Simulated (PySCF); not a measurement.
**Inner-shell spinors of the heavy atoms in phenylgermane (c1ccc[c]([GeH3])c1, C6H8Ge)**

Atoms are numbered as in `[GeH3:1][c:2]1[cH:3][cH:4][cH:5][cH:6][cH:7]1`. Each H is labelled by its parent atom.

Method: core levels at PBE0/pcJ-1 (dyall-v2z on Ge), isolated molecule, Gaussian nuclear model, PBE0-D3(BJ)/def2-SVP geometry; PySCF integrals, density fitting.

Spinor energies are not binding energies: they lack relaxation and carry the functional's self-interaction error, while the splittings of deep shells compare well with spectra.

Question: List the spinor energies −ε of Ge1 between 25 eV and 9 keV with their spin–orbit splittings (2c X2C, spin–orbit coupling included (SNSO)).

Answer: 
```
shell  −ε (eV)  splitting (eV)
   2s   1390.7                
2p1/2   1235.4           31.76
2p3/2   1203.7                
   3s   176.18                
3p1/2   124.58            4.34
3p3/2   120.23                
3d3/2    32.80            0.59
3d5/2    32.21
```

Question: What binding energies does ΔSCF with one localised hole give?

Answer: 
```
atom   line  binding energy (eV)  −ε less binding energy (eV)  partner line (eV)
 Ge1  2p3/2              1220.40                       -16.74      2p1/2 1252.16
```

−ε falls short of the binding energy where the functional's self-interaction lifts the orbital by more than relaxation lowers the ion. The partner line adds the orbital splitting. Absolute values are off by a few eV, shifts between compounds are better.

The PySCF run behind this (15 atoms in its input) took 3 min of wall time on one thread of Arm Neoverse V1, with a peak memory of 1.7 GiB. The host was shared with other jobs.
